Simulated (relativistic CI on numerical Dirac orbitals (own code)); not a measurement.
**Np⁶⁺: 4f photoemission**

Computed with this model: Dirac-Coulomb-Breit CI, KLI orbitals optimised for each configuration, QED by a radiative potential, valence Slater integrals scaled by 0.8, multiplet model of photoemission in the sudden approximation; configurations [Rn] 5f → [Xe] 4f13 5d10 5f 6s2 6p6; 300 K; Lorentzian 0.5 eV and Gaussian 0.6 eV FWHM. Energies are those of the free ion, without screening or charge transfer. The energies are binding energies and can lie tens of eV above those of solids. S is read from ⟨S²⟩ = S(S + 1).

free ion: ground-state S = 0.50, centroid 497.13 eV. Peaks (eV, height): 491.8 (86), 492.5 (100), 503.0 (55), 504.0 (78).

Strongest unbroadened transitions for free ion:

| Energy (eV) | Relative strength |
| --- | --- |
| 490.75 | 21.4 |
| 491.63 | 100.0 |
| 491.67 | 36.6 |
| 492.24 | 52.0 |
| 492.44 | 1.9 |
| 492.62 | 69.1 |
| 492.65 | 85.5 |
| 493.47 | 2.5 |
| 493.72 | 2.4 |
| 496.95 | 2.4 |
| 502.62 | 21.0 |
| 503.00 | 84.4 |
| 503.79 | 2.3 |
| 503.86 | 54.0 |
| 503.99 | 38.3 |
| 504.19 | 70.0 |
| 505.38 | 1.2 |
| 516.95 | 5.4 |
